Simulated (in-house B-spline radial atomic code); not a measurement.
# Ionising U IX (U8+) with different functionals

Computed with an all-electron radial atomic-structure program (B-spline basis): scalar-relativistic (spin-free X2C) Hamiltonian, Fermi nucleus of rms radius 5.8571 fm, spin-polarised at highest spin, spherical fractional occupations for the functionals, and exact exchange of hybrids averaged over the configuration. The ionisation energy is the difference of two self-consistent energies, [Xe] 4f14 5d10 6s2 6p4 → [Xe] 4f14 5d10 6s2 6p3, without Breit or QED terms; ε is the level of the shell that loses the electron (its least bound occupied spin orbital). There is no spin-orbit coupling in this Hamiltonian.

| method | rung | ΔSCF (eV) | -ε(6p) (eV) |
| --- | --- | --- | --- |
| PBE0 | global hybrid | 119.11 | 114.21 |
| B3LYP | global hybrid | 119.40 | 114.02 |
| TPSSh | global hybrid | 118.91 | 113.06 |
| BHandHLYP | global hybrid | 119.10 | 115.81 |
| r2SCAN0 | global hybrid | 118.58 | 114.01 |
| B97-1 | global hybrid | 119.33 | 113.93 |
| HSE06 | range-separated hybrid | 119.16 | 113.80 |
| wB97X | range-separated hybrid | 119.40 | 116.94 |
| CAM-B3LYP | range-separated hybrid | 119.45 | 115.93 |
| LC-wPBE | range-separated hybrid | 119.28 | 117.41 |

Task: Among the functionals, which spreads more, the ΔSCF values or the orbital energies?

Result: The orbital energies: ΔSCF values span about 0.87 eV and the orbital energies 4.35 eV; here energy differences depend much less on the functional than eigenvalues do.

Task: How do they compare with the NIST value?

Result: NIST lists 116 eV ± 2.2 (tabulated theory, ground level to ground level). Errors run from +2.58 to +3.45 eV; all lie within about twice that uncertainty, so the table can't rank the methods.

Cost: 10 timed runs behind this took 1.1 to 4.3 s of wall time each (median 1.5 s), on one thread (processor not recorded).
